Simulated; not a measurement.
Consider the formal exchange of groups at the Si–H bond: `[SiH2]1[SiH2][SiH2]1` + `CC(O)CO` → `OC[SiH]1[SiH2][SiH2]1` + ethanol.

Gas-phase electronic energies from the program, PBE0-D4/def2-TZVP geometries. CCSD(T)/CBS is the MP2 limit (def2-TZVPP, def2-QZVPP) plus CCSD(T) − MP2 in def2-TZVPP, frozen cores. Functionals use def2-TZVPP. Each species was taken in one conformer, which may not be the lowest.

CCSD(T)/CBS gives +0.16 eV.

(1) Another level gave +0.16 eV. Which?
A. revPBE/def2-TZVPP
B. revPBE-D4/def2-TZVPP
C. MP2/def2-TZVPP
D. LDA (SPW92)/def2-TZVPP

Largest T1 diagnostic among the species: 0.015.

## Answers

(1) C. MP2/def2-TZVPP 0.16, revPBE-D4 0.09, revPBE 0.03, LDA (SPW92) 0.25 eV.

Leaving LDA and LC-ωPBE aside and taking each functional with its dispersion term where it has one, the values, not all of them listed here, spread over 0.11 eV, from BLYP-D4 to B97M-V. LDA lies +0.16 eV from PBE without D4. From PBE to PBE0 (25 % exact exchange), in def2-TZVPP and without D4, ΔE moves by +0.04 eV.

CCSD(T)/CBS has its own doubt, a few kJ/mol and more with outer-core shells, so smaller differences from it don't rank the levels.

Wall-clock times of runs on species here (9 to 13 atoms): BLYP-D4/def2-TZVPP single point (4 runs), 1.6 to 5 s each; CCSD(T)/def2-TZVPP single point (4 runs), 30 s to 5.4 min each. They ran on 2 to 4 threads of Arm Neoverse V1 or Arm Neoverse V2 (where recorded). Some hosts were shared, and the program was a development build.
